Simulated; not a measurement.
Results of a calculation; reference values are marked as such.
All-electron atom: Rn2.5+ in [Hg] 6p(up 2.25, down 1.25) (fractional occupations, a model configuration). Level of theory: scalar-relativistic Kohn-Sham, SCAN, spin-polarised, spherical densities, finite nucleus; meta-GGA in the generalised Kohn-Sham scheme; Fermi nuclear charge, rms radius 5.6915 fm (a radial shooting solver on a logarithmic mesh with Libxc functionals).

Unscreened Slater integrals over Kohn-Sham orbitals (eV). They are taken over the spin-up orbitals.

\begin{tabular}{lr}
integral & value \\ \hline
F0(6p,6p) & 11.188 \\
F2(6p,6p) & 6.1661 \\
F0(6p,6s) & 12.138 \\
G1(6p,6s) & 7.7203 \\
F0(6p,5d) & 13.616 \\
F2(6p,5d) & 4.5134 \\
G1(6p,5d) & 1.5414 \\
G3(6p,5d) & 1.3956 \\
F0(6p,5p) & 13.965 \\
F2(6p,5p) & 3.6780 \\
G0(6p,5p) & 0.63555 \\
G2(6p,5p) & 0.87076 \\
F0(6s,6s) & 13.527 \\
F0(6s,5d) & 15.963 \\
G2(6s,5d) & 3.0063 \\
F0(6s,5p) & 16.515 \\
G1(6s,5p) & 1.3437 \\
F0(5d,5d) & 22.869 \\
F2(5d,5d) & 12.071 \\
F4(5d,5d) & 8.1451 \\
F0(5d,5p) & 25.032 \\
F2(5d,5p) & 12.919 \\
G1(5d,5p) & 15.947 \\
G3(5d,5p) & 9.9991 \\
F0(5p,5p) & 28.093 \\
F2(5p,5p) & 15.194 \\
\end{tabular}

Derived for the open shells (J is the average intra-shell exchange parameter used in DFT+U). 6p: J = F2/5 = 1.233 eV.

Run time: the run behind this took 0.32 s (wall time) on one thread (processor not recorded).
